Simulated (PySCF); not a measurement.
Isomers of C5H7ClO3, one GFN2-xTB conformer each. Single-point energies are computed at PBE0/pcSseg-1 (PySCF, gas phase, no added dispersion term), electronic only.

Question: Rank them by PBE0/pcSseg-1 energy, lowest first (kcal/mol).
A. `[O:1]=[C:2]1[O:3][CH2:4][CH2:5][C@H:6]([CH2:7][Cl:8])[O:9]1` with C5–C6–C7–Cl8 67°, O1–C2–O3–C4 180°, C2–O3–C4–C5 31°, O3–C4–C5–C6 -56°, C4–C5–C6–C7 172°
B. `[CH2:1]=[C:2]([Cl:3])[CH2:4][O:5][C:6](=[O:7])[O:8][CH3:9]` with C1–C2–C4–O5 0°, C2–C4–O5–C6 180°, C4–O5–C6–O7 0°, O5–C6–O8–C9 180°
C. `[CH3:1][O:2]/[C:3](=[CH:4]/[CH2:5][Cl:6])[C:7](=[O:8])[OH:9]` with C1–O2–C3–C4 -4°, C3–C4–C5–Cl6 -114°, O2–C3–C7–O8 161°, C3–C7–O9–H 179°

Answer: A (0.0), B (16.1), C (19.1).

As drawn, the highest has an O–H bond and a C=C bond outside aromatic rings, which the lowest lacks. GFN2-xTB itself gives, in the same order: 0.0, 21.6, 33.0. Both levels put the same isomer lowest; measured from each level's own lowest isomer, the values differ by up to 13.9 kcal/mol (CO/C(=C/CCl)C(=O)O: 33.0 against 19.1).

Question: Which frontier levels, dipoles and rotational constants go with these structures?

Answer: 
```csv
SMILES,"HOMO (eV, PBE0/pcSseg-1)",LUMO (eV),dipole (D),"A, B, C (MHz)"
O=C1OCC[C@H](CCl)O1,-8.38,0.31,4.45,"3323, 753.1, 633.7"
C=C(Cl)COC(=O)OC,-7.60,-0.13,2.00,"4545, 538.1, 484.0"
CO/C(=C/CCl)C(=O)O,-7.20,-1.45,2.98,"1769, 878.0, 642.9"
```

Time and hardware: 3 timed runs behind this (PBE0/pcSseg-1 NMR shielding; inputs of 16 atoms) needed 39 to 65 s of wall time each, on one thread of Arm Neoverse N1 or Intel Xeon Platinum 8259CL (where recorded). Some hosts were shared with other jobs.
